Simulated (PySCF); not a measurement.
# CH₄Si₂ (charge 0, multiplicity 1)

These are PBE0-D3(BJ)/def2-TZVP (PySCF) values and carry that method's errors. In this run the bonds changed from the drawn structure C1[SiH]=[SiH]1.

- HOMO: -6.13 eV
- dipole moment: 1.08 D
- LUMO: -2.85 eV
- HOMO–LUMO gap: 3.27 eV
- total energy: -619.1104 Ha
- cost: about 16 core-seconds (a rough figure)

Bonds (Å): C1–Si2 1.888, C1–Si3 1.888, C1–H4 1.106, C1–H5 1.090, Si2–H6 1.529, Si3–H7 1.529. Angles (°): Si2–C1–Si3 118.8, Si2–C1–H4 99.9, Si2–C1–H5 112.1, Si3–C1–H4 99.9, Si3–C1–H5 112.1, H4–C1–H5 112.7, C1–Si2–H6 94.6, C1–Si3–H7 94.6.
Charge 0, spin multiplicity 1.
